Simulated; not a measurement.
Results of a calculation; reference values are marked as such.
Initial-state core-level shifts of neutral uranium when its valence configuration changes from [Rn] 5f3 6d1 7s2. Level of theory: scalar-relativistic Kohn-Sham, BLYP, spin-polarised, spherical densities, finite nucleus; open shells are filled with parallel spins first (spin-orbit coupling, left out, can overturn this in heavy ions); Fermi nuclear charge, rms radius 5.8571 fm (a radial shooting solver on a logarithmic mesh with Libxc functionals). Shifts are changes of the shell-averaged eigenvalues in eV (positive: less bound); the change of the density at the nucleus, which sets a Mossbauer isomer shift, is in e/bohr^3, on a base of 6.769e+06.

| valence | 4p | 5p | 5d | 6p | density at nucleus |
|---|---|---|---|---|---|
| 5f4 6d1 7s1 | +4.607 | +4.520 | +4.362 | +2.697 | -220.2 |
| 5f2.5 6d1.5 7s2 | -2.334 | -2.243 | -2.120 | -1.035 | +55.7 |
| 5f2.5 6d1 7s2 7p0.5 | -3.617 | -3.527 | -3.411 | -2.281 | +83.0 |
| 5f2.5 6d0.5 7s2 7p1 | -4.910 | -4.819 | -4.708 | -3.513 | +111.3 |
| 5f2.5 7s2 7p1.5 | -6.212 | -6.116 | -6.011 | -4.730 | +140.1 |
| 5f3 6d1.5 7s1.5 | +0.486 | +0.493 | +0.504 | +0.514 | -75.4 |
| 5f3 6d1 7s1 7p1 | -1.262 | -1.259 | -1.257 | -1.218 | -125.5 |
| 5f3 6d1 7p2 | -2.519 | -2.517 | -2.516 | -2.473 | -286.8 |
| 5f2 6d1 7s1 7p2 | -8.603 | -8.384 | -8.124 | -5.647 | +3.3 |

Cost: 10 timed runs behind this needed 0.37 to 0.57 s of wall time each (median 0.37 s), on one thread (processor not recorded).
